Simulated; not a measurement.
Np, 93 electrons, occupied as [Rn] 5f3.5 6d1.5 7s2 (fractional occupations, a model configuration).

Calculated with a radial shooting solver on a logarithmic mesh with Libxc functionals: scalar-relativistic Kohn-Sham, SCAN, spin-unpolarised, spherical densities, finite nucleus; meta-GGA in the generalised Kohn-Sham scheme; Fermi nuclear charge, rms radius 5.7436 fm.

Energy parts (eV):
part                       energy
total                  -782397.05
kinetic                 923120.62
electron-nucleus      -1982865.05
Hartree                 290473.64
exchange-correlation    -13126.26

Orbitals (lengths in bohr, moments of r in powers of bohr; r(90%) holds 90 % of the orbital's charge):
[
 {"orbital": "1s", "occ.": "2", "eigenvalue (eV)": "-119155.2", "<r^4>": "1.852e-07", "<1/r>": "125.0", "<r>": "0.01344", "r(90%)": "0.0249"},
 {"orbital": "2s", "occ.": "2", "eigenvalue (eV)": "-22412.44", "<r^4>": "0.00002518", "<1/r>": "29.50", "<r>": "0.05637", "r(90%)": "0.0881"},
 {"orbital": "2p", "occ.": "6", "eigenvalue (eV)": "-18557.69", "<r^4>": "0.00002318", "<1/r>": "24.49", "<r>": "0.05268", "r(90%)": "0.0862"},
 {"orbital": "3s", "occ.": "2", "eigenvalue (eV)": "-5698.367", "<r^4>": "0.0008862", "<1/r>": "10.87", "<r>": "0.1454", "r(90%)": "0.214"},
 {"orbital": "3p", "occ.": "6", "eigenvalue (eV)": "-4626.626", "<r^4>": "0.001067", "<1/r>": "9.464", "<r>": "0.1499", "r(90%)": "0.224"},
 {"orbital": "3d", "occ.": "10", "eigenvalue (eV)": "-3707.038", "<r^4>": "0.0008275", "<1/r>": "8.760", "<r>": "0.1366", "r(90%)": "0.211"},
 {"orbital": "4s", "occ.": "2", "eigenvalue (eV)": "-1472.761", "<r^4>": "0.01779", "<1/r>": "4.741", "<r>": "0.3146", "r(90%)": "0.449"},
 {"orbital": "4p", "occ.": "6", "eigenvalue (eV)": "-1121.473", "<r^4>": "0.02479", "<1/r>": "4.168", "<r>": "0.3390", "r(90%)": "0.489"},
 {"orbital": "4d", "occ.": "10", "eigenvalue (eV)": "-770.8116", "<r^4>": "0.03118", "<1/r>": "3.762", "<r>": "0.3519", "r(90%)": "0.520"},
 {"orbital": "4f", "occ.": "14", "eigenvalue (eV)": "-402.4485", "<r^4>": "0.03543", "<1/r>": "3.417", "<r>": "0.3474", "r(90%)": "0.537"},
 {"orbital": "5s", "occ.": "2", "eigenvalue (eV)": "-331.9300", "<r^4>": "0.3186", "<1/r>": "2.139", "<r>": "0.6537", "r(90%)": "0.921"},
 {"orbital": "5p", "occ.": "6", "eigenvalue (eV)": "-222.9610", "<r^4>": "0.5228", "<1/r>": "1.848", "<r>": "0.7349", "r(90%)": "1.04"},
 {"orbital": "5d", "occ.": "10", "eigenvalue (eV)": "-108.2004", "<r^4>": "1.061", "<1/r>": "1.540", "<r>": "0.8599", "r(90%)": "1.25"},
 {"orbital": "5f", "occ.": "3.5", "eigenvalue (eV)": "-5.6273", "<r^4>": "12.75", "<1/r>": "0.9794", "<r>": "1.370", "r(90%)": "2.21"},
 {"orbital": "6s", "occ.": "2", "eigenvalue (eV)": "-51.5523", "<r^4>": "7.593", "<1/r>": "0.9215", "<r>": "1.432", "r(90%)": "2.03"},
 {"orbital": "6p", "occ.": "6", "eigenvalue (eV)": "-25.2044", "<r^4>": "19.30", "<1/r>": "0.7280", "<r>": "1.777", "r(90%)": "2.57"},
 {"orbital": "6d", "occ.": "1.5", "eigenvalue (eV)": "-2.6496", "<r^4>": "244.8", "<1/r>": "0.4237", "<r>": "3.062", "r(90%)": "4.83"},
 {"orbital": "7s", "occ.": "2", "eigenvalue (eV)": "-4.7418", "<r^4>": "433.4", "<1/r>": "0.3287", "<r>": "3.844", "r(90%)": "5.64"}
]

The highest occupied level is 6d at -2.650 eV. The electron density at the nucleus is 7.464e+06 e/bohr^3 (large components only). The density falls to 0.001 e/bohr^3 at r = 5.29 bohr.

Timing: the calculation behind this took 0.17 s (wall time) on one thread (processor not recorded).
